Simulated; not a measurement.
A set of 12 reactions (redistribution), with CCSD(T)/CBS values in kJ/mol:

| reaction | ΔE |
| --- | --- |
| `C[O][Mg][Cl]` + `C[SiH2][NH][GeH3]` → `[CH3][Mg][Cl]` + `CO[SiH2][NH][GeH3]` | 18.1 |
| `[NH2][Cd][F]` + `CS[SiH2][SiH2]S` → `[F][Cd][SH]` + `CS[SiH2][SiH2]N` | -81.2 |
| `[BH2][GeH2][SiH3]` + `O=CC[SiH2]O` → `O=[CH][GeH2][SiH3]` + `BC[SiH2]O` | 1.5 |
| `[F][GeH2][GeH3]` + `CC[O][GaH2]` → `[F][GeH2][GaH2]` + `CC[O][GeH3]` | 38.1 |
| `CO[SiH2]CN` + `O[BH][AlH2]` → `NC[SiH2][AlH2]` + `COBO` | -86.7 |
| `C[SiH2][S][SbH2]` + `[Cl][GaH2]` → `[Cl][SbH2]` + `C[SiH2][S][GaH2]` | 11.3 |
| `[NH2][W](=[O])(=[O])[OH]` + `[NH2][Ti]([OH])([F])[Cl]` → `[NH2][W]([NH2])(=[O])=[O]` + `[OH][Ti]([OH])([F])[Cl]` | -20.9 |
| `BBC` + `C[CH2][GaH][CH3]` → `BB(C)CC` + `[CH3][GaH2]` | -11.9 |
| `[NH2][Cd][F]` + `[Cl][Ge][Br]` → `[F][Cd][Br]` + `[NH2][Ge][Cl]` | -97.0 |
| `F[SiH]1[SiH2]S1` + `[NH2][AlH][GaH2]` → `[NH2][AlH][SiH]1[SiH2]S1` + `[F][GaH2]` | 19.6 |
| `[CH3][Ga]([Cl])[c]1ccccc1` + `C[O][GeH3]` → `C[O][Ga]([CH3])[Cl]` + `[GeH3][c]1ccccc1` | -16.1 |
| `C[SiH2][S][SbH2]` + `[CH3][GeH2][SH]` → `C[SiH2][GeH2][SH]` + `C[S][SbH2]` | 98.7 |

Program: an electronic-structure code. Geometries: PBE0-D4/def2-TZVP. ΔE: electronic, gas phase. CCSD(T)/CBS adds triple-zeta CCSD(T) − MP2 to the extrapolated MP2 energy (def2 sets, frozen cores). Functionals use def2-TZVPP. B3LYP here is the variant with VWN-RPA as its local correlation; programs differ in this. def2 core potentials past Kr. For Br, Cd, Ga, Ge, Mg, Sb, Ti, W outer-core shells are correlated without core-valence functions, which leaves a few kJ/mol of doubt a bond. Scalar relativity is left out up to krypton. Each species was taken in one conformer, which may not be the lowest.

Task: Give the mean, mean absolute and largest difference (level minus CCSD(T)/CBS, kJ/mol) for: r2SCAN-D4, PBE0-D4, ωB97X-V, B2PLYP, PBE, PBE0, B3LYP, HF/def2-TZVPP, SCS-MP2/def2-TZVPP, CCSD/def2-TZVPP, CCSD(T)/def2-TZVPP, HF/def2-QZVPP, MP2/def2-QZVPP, HF/CBS(def2). (An estimate is asked.)

Result: the program gave:
| level | mean | mean absolute | largest |
| --- | --- | --- | --- |
| r2SCAN-D4 | -1.1 | 4.0 | -8.9 |
| PBE0-D4 | -2.1 | 4.0 | -10.8 |
| ωB97X-V | -2.0 | 2.3 | -6.3 |
| B2PLYP | -0.8 | 2.2 | 7.6 |
| PBE | -1.5 | 7.3 | 22.3 |
| PBE0 | -2.3 | 3.7 | -12.7 |
| B3LYP | -1.6 | 4.1 | 11.4 |
| HF/def2-TZVPP | -5.6 | 10.0 | -34.4 |
| SCS-MP2/def2-TZVPP | 0.6 | 3.4 | -5.4 |
| CCSD/def2-TZVPP | -1.2 | 1.7 | -3.3 |
| CCSD(T)/def2-TZVPP | -0.6 | 2.6 | -4.9 |
| HF/def2-QZVPP | -5.5 | 10.5 | -35.3 |
| MP2/def2-QZVPP | 1.7 | 3.3 | 8.9 |
| HF/CBS(def2) | -5.4 | 10.6 | -35.4 |

The largest T1 diagnostic in the set is 0.024, for `[NH2][Ti]([OH])([F])[Cl]` (customary mark 0.02).

CCSD(T)/CBS is a level of theory with its own doubt, and the functionals carry their triple-zeta basis error, so these figures describe this set and don't rank the functionals.

Wall times of runs on species here (3 to 17 atoms): PBE0-D4/def2-TZVPP single point (46 runs), 0.6 to 15 s each on 2 to 4 threads, plus one NVIDIA H100 GPU for 4 of the runs; wB97X-V/def2-TZVPP single point (46 runs), 1.6 to 21 s each on 2 to 4 threads, plus one NVIDIA H100 GPU for 4 of the runs; PBE0-D4/def2-TZVP relaxation (46 runs), 2.7 s to 2.6 min each on 2 to 4 threads, plus one NVIDIA H100 GPU for 5 of the runs; PBE0-D4/def2-TZVP vibrational analysis (34 runs), 6 s to 3.5 min each on 2 to 4 threads, plus one NVIDIA H100 GPU for 2 of the runs. They ran on various AMD EPYC, Arm Neoverse and Intel Xeon processors (where recorded). Some hosts and some GPUs were shared, and the program was a development build.
